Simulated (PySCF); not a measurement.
Ga(H)2(Me)(PH3) (CH8GaP), SMILES P.[CH3][GaH2] (of its parts, which are bonded in the computed structure), neutral, multiplicity 1.

The structure is a stationary point at r2SCAN-D4/def2-SVP. The structure was generated by enumeration; whether it is a known compound was not checked.

Computed with PySCF with PBE/def2-TZVP.

Gas-phase values at a fixed geometry.

Estimate the frontier levels, gap, dipole moment and polarisability. (Estimate from the structure and the level; the computed values follow.)


```yaml
highest_occupied_level: -6.24 eV
lowest_empty_level: -1.04 eV
orbital_gap: 5.20 eV
dipole_moment: 3.54 D
quadrupole, principal values (traceless, Buckingham form, about the centre of nuclear charge): -4.66, -3.69, 8.34 D·Å
mean_static_polarisability: 76.6 bohr³ (11.36 Å³)
polarisability_principal_values: 66.1, 73.9, 90.0 bohr³
```
